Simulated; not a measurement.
Reaction (isomerisation): `CC1[SiH2]S1` → `C=CS[SiH3]`

Calculated with an electronic-structure code (gas phase, PBE0-D4/def2-TZVP geometries, no zero-point term in ΔE). CCSD(T)/CBS adds triple-zeta CCSD(T) − MP2 to the extrapolated MP2 energy (def2 sets, frozen cores). DFT in def2-TZVPP. B3LYP here is the variant with VWN-RPA as its local correlation; programs differ in this. One conformer a species, not always the lowest.

`CC1[SiH2]S1`:

Cartesian coordinates in Å:
```
C -0.613 0.340 1.195
C 0.436 0.380 0.115
Si 0.294 -0.558 -1.467
S 1.612 -1.079 0.064
H -1.159 -0.606 1.186
H -1.333 1.151 1.051
H -0.167 0.457 2.187
H 0.997 1.311 0.075
H 0.840 0.001 -2.724
H -0.907 -1.397 -1.681
```

`C=CS[SiH3]`:

```xyz
10

C    -0.544    1.871   -1.079
C     0.041    0.743   -0.700
S     0.723    0.510    0.907
Si    0.345   -1.577    1.145
H    -0.689    2.700   -0.396
H    -0.884    1.993   -2.100
H     0.179   -0.076   -1.400
H     1.076   -1.983    2.368
H     0.856   -2.313   -0.042
H    -1.104   -1.868    1.296
```

```json
{"species": "`CC1[SiH2]S1`", "B3LYP energy (Eh)": "-767.59775"}
{"species": "`C=CS[SiH3]`", "B3LYP energy (Eh)": "-767.59237"}
```

Task: Work out ΔE.

Result: ΔE = (-767.59237) − (-767.59775) = 0.00538 Eh = +14.1 kJ/mol. CCSD(T)/CBS gives +27.5 kJ/mol.

Largest T1 diagnostic among the species: 0.012.

From BLYP to BHLYP (50 % exact exchange), in def2-TZVPP and without D4, ΔE moves by +9.2 kJ/mol. Leaving LDA and LC-ωPBE aside and taking each functional with its dispersion term where it has one, the values, not all of them listed here, spread over 31.4 kJ/mol, from BLYP-D4 to PBE-QIDH. LDA lies +15.8 kJ/mol from PBE without D4. At CCSD(T), def2-SVP lies −5.5 kJ/mol from the extrapolated value and def2-TZVPP −2.4 kJ/mol.

Wall times of runs on species here (10 atoms): BLYP-D4/def2-TZVPP single point (2 runs), 3 to 3.1 s each; LC-wPBE/def2-TZVPP single point, 3.8 s; CCSD(T)/def2-SVP single point (2 runs), 3.6 to 4.2 s each; PBE0-D4/def2-TZVP relaxation (2 runs), 35 s to 1.8 min each; CCSD(T)/def2-TZVPP single point (2 runs), 81 s to 1.7 min each; PBE0-D4/def2-TZVP vibrational analysis (2 runs), 3.2 to 3.6 min each. They ran on 2 threads of Arm Neoverse V1 (where recorded). Some hosts were shared, and the program was a development build.
